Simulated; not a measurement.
Values are calculated unless marked as measured or tabulated.
Species: Rg5+. Configuration: [Rn] 5f14 6d6 (not the ground configuration).

Level of theory: scalar-relativistic Kohn-Sham, BLYP, spin-polarised, spherical densities, finite nucleus; open shells are filled with parallel spins first (spin-orbit coupling, left out, can overturn this in heavy ions); Fermi nuclear charge, rms radius 6.05 fm (estimated from 0.836 A^(1/3) + 0.57 fm) (a radial shooting solver on a logarithmic mesh with Libxc functionals).

Energy parts (eV):
| part | energy |
|---|---|
| total | -1245651.59 |
| kinetic | 1635482.12 |
| electron-nucleus | -3301565.17 |
| Hartree | 438673.17 |
| exchange-correlation | -18241.71 |

Orbitals (lengths in bohr, moments of r in powers of bohr):
[
 {"orbital": "1s up", "occ.": "1", "eigenvalue (eV)": "-187557.1", "<r^4>": "6.595e-08"},
 {"orbital": "1s down", "occ.": "1", "eigenvalue (eV)": "-187557.1", "<r^4>": "6.595e-08"},
 {"orbital": "2s up", "occ.": "1", "eigenvalue (eV)": "-38054.03", "<r^4>": "8.077e-06"},
 {"orbital": "2s down", "occ.": "1", "eigenvalue (eV)": "-38053.85", "<r^4>": "8.077e-06"},
 {"orbital": "2p up", "occ.": "3", "eigenvalue (eV)": "-28799.16", "<r^4>": "9.640e-06"},
 {"orbital": "2p down", "occ.": "3", "eigenvalue (eV)": "-28799.00", "<r^4>": "9.640e-06"},
 {"orbital": "3s up", "occ.": "1", "eigenvalue (eV)": "-10212.01", "<r^4>": "0.0002873"},
 {"orbital": "3s down", "occ.": "1", "eigenvalue (eV)": "-10211.94", "<r^4>": "0.0002873"},
 {"orbital": "3p up", "occ.": "3", "eigenvalue (eV)": "-7739.568", "<r^4>": "0.0004211"},
 {"orbital": "3p down", "occ.": "3", "eigenvalue (eV)": "-7739.496", "<r^4>": "0.0004211"},
 {"orbital": "3d up", "occ.": "5", "eigenvalue (eV)": "-6207.325", "<r^4>": "0.0003393"},
 {"orbital": "3d down", "occ.": "5", "eigenvalue (eV)": "-6207.197", "<r^4>": "0.0003393"},
 {"orbital": "4s up", "occ.": "1", "eigenvalue (eV)": "-2939.492", "<r^4>": "0.005375"},
 {"orbital": "4s down", "occ.": "1", "eigenvalue (eV)": "-2939.340", "<r^4>": "0.005375"},
 {"orbital": "4p up", "occ.": "3", "eigenvalue (eV)": "-2139.202", "<r^4>": "0.008657"},
 {"orbital": "4p down", "occ.": "3", "eigenvalue (eV)": "-2139.070", "<r^4>": "0.008656"},
 {"orbital": "4d up", "occ.": "5", "eigenvalue (eV)": "-1556.126", "<r^4>": "0.01054"},
 {"orbital": "4d down", "occ.": "5", "eigenvalue (eV)": "-1555.968", "<r^4>": "0.01054"},
 {"orbital": "4f up", "occ.": "7", "eigenvalue (eV)": "-1010.507", "<r^4>": "0.009657"},
 {"orbital": "4f down", "occ.": "7", "eigenvalue (eV)": "-1010.354", "<r^4>": "0.009654"},
 {"orbital": "5s up", "occ.": "1", "eigenvalue (eV)": "-796.2652", "<r^4>": "0.07841"},
 {"orbital": "5s down", "occ.": "1", "eigenvalue (eV)": "-795.9084", "<r^4>": "0.07843"},
 {"orbital": "5p up", "occ.": "3", "eigenvalue (eV)": "-530.6773", "<r^4>": "0.1428"},
 {"orbital": "5p down", "occ.": "3", "eigenvalue (eV)": "-530.3617", "<r^4>": "0.1427"},
 {"orbital": "5d up", "occ.": "5", "eigenvalue (eV)": "-319.5097", "<r^4>": "0.2477"},
 {"orbital": "5d down", "occ.": "5", "eigenvalue (eV)": "-319.1979", "<r^4>": "0.2468"},
 {"orbital": "5f up", "occ.": "7", "eigenvalue (eV)": "-126.2470", "<r^4>": "0.6392"},
 {"orbital": "5f down", "occ.": "7", "eigenvalue (eV)": "-125.6680", "<r^4>": "0.6224"},
 {"orbital": "6s up", "occ.": "1", "eigenvalue (eV)": "-189.0454", "<r^4>": "1.398"},
 {"orbital": "6s down", "occ.": "1", "eigenvalue (eV)": "-187.7812", "<r^4>": "1.371"},
 {"orbital": "6p up", "occ.": "3", "eigenvalue (eV)": "-118.5320", "<r^4>": "3.388"},
 {"orbital": "6p down", "occ.": "3", "eigenvalue (eV)": "-116.2815", "<r^4>": "3.334"},
 {"orbital": "6d up", "occ.": "5", "eigenvalue (eV)": "-64.5382", "<r^4>": "10.99"},
 {"orbital": "6d down", "occ.": "1", "eigenvalue (eV)": "-61.8061", "<r^4>": "11.51"}
]

The highest occupied level is 6d down at -61.806 eV. The electron density at the nucleus is 3.698e+07 e/bohr^3 (large components only).

Time and hardware: the calculation behind this took 0.29 s of wall time on one thread (processor not recorded).
